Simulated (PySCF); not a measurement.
Stepwise substitution at one centre (In Br-N(CH3)2). Gas-phase values, no solvent. One relaxed conformer stands for each flexible species; it need not be the lowest. Strings in code marks are SMILES.

The LUMO from two functionals at the same geometries (B3LYP-D3(BJ)/def2-SVP), both in PySCF: PBE-D3(BJ)/def2-TZVP and B3LYP-D3(BJ)/def2-TZVP. B3LYP has the VWN-RPA correlation part, as in Gaussian. 

| species | PBE-D3(BJ)/def2-TZVP (eV) | B3LYP-D3(BJ)/def2-TZVP (eV) |
|---|---|---|
| 0 of 3 Br replaced by N(CH3)2 | -4.08 | -3.57 |
| 1 of 3 Br replaced by N(CH3)2 (`[In]([Br])([Br])[N](C)C` (C–N–In–Br torsion 180°)) | -3.23 | -2.69 |
| 2 of 3 Br replaced by N(CH3)2 | -2.41 | -1.82 |
| 3 of 3 Br replaced by N(CH3)2 | -1.76 | -1.18 |

Over these rows, drawn at random from the members with no instability flagged (it was tested for open shells, ions and some series alone), PBE minus B3LYP-D3(BJ): mean -0.55 eV, from -0.58 eV to -0.50 eV.
